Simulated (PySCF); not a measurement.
Point groups of optimised structures. Computed with PBE0-D3(BJ)/def2-SVP geometry optimisation, gas phase (PySCF). The symmetry is that of the one conformer found, every atom within 0.08 Å of its image; none is proved a minimum here. The geometries of the anions come from a basis without diffuse functions.

(1) `[CH3:1][C:2]([F:3])=[C:4]1[CH:5]=[CH:6]1` with H–C1–C2–F3 59° (nearest H): symmetry, top, dipole?

(2) `[Cl][Cu-]([Cl])([Cl])[Cl]` ([CuCl4]-): symmetry, top, dipole?

(3) `[F:1][C:2]([Br:3])([Br:4])[Br:5]`: symmetry, top, dipole?

(4) Point group, rotor type and polarity of trifluoroethylene (`FC=C(F)F`)?

(5) `F[CH](F)[GeH3]`: symmetry, top, dipole?

(6) What symmetry has `[CH2:1]=[CH:2]/[CH:3]=[CH:4]\[CH:5]=[CH:6]/[C:7]#[N:8]` with C1–C2–C3–C4 180°, C3–C4–C5–C6 180°?

(7) `N#C[C@@]12CC=C[C@@H]1C2`: symmetry, top, dipole?

(8) `[CH2:1]=[CH:2][c:3]1[cH:4][cH:5][n:6][cH:7][cH:8]1` with C1–C2–C3–C4 0°: symmetry, top, dipole?

Results:

(1) Cs; asymmetric top; symmetry number 1; 2 operations, which sort the 11 atoms into 10 sets; dipole 2.76 D, in the ab plane, which is the mirror; heavy atoms equivalent by symmetry: none.

(2) D4h; oblate symmetric top; symmetry number 8; 16 operations, which sort the 5 atoms into 2 sets; dipole about the centre of mass forbidden by symmetry (computed 0.00 D).

(3) C3v; oblate symmetric top; symmetry number 3; 6 operations, which sort the 5 atoms into 3 sets; dipole 0.44 D, along the axis; heavy atoms equivalent by symmetry: Br3/Br4/Br5.

(4) Cs; asymmetric top; symmetry number 1; 2 operations, which sort the 6 atoms into 6 sets; dipole 1.18 D, in the ab plane, which is the mirror; A, B, C = 10708, 3869, 2842 MHz.

(5) Cs; asymmetric top; symmetry number 1; 2 operations, which sort the 8 atoms into 6 sets; dipole 1.71 D, in the ac plane, which is the mirror.

(6) Cs; near-prolate asymmetric top; symmetry number 1; 2 operations, which sort the 15 atoms into 15 sets; dipole 4.68 D, in the ab plane, which is the mirror; heavy atoms equivalent by symmetry: none.

(7) C1; asymmetric top; symmetry number 1; this conformer is chiral (no improper operation); dipole 4.15 D; A, B, C = 4444, 1750, 1498 MHz.

(8) Cs; asymmetric top; symmetry number 1; 2 operations, which sort the 15 atoms into 15 sets; dipole 2.44 D, in the ab plane, which is the mirror; heavy atoms equivalent by symmetry: none.

Cost: 8 timed runs behind this (PBE0-D3(BJ)/def2-SVP geometry optimisation; inputs of 5 to 15 atoms) took 10 to 43 s of wall time each (median 31 s), on one thread of Intel Xeon 6975P-C (where recorded). Some hosts were shared with other jobs.
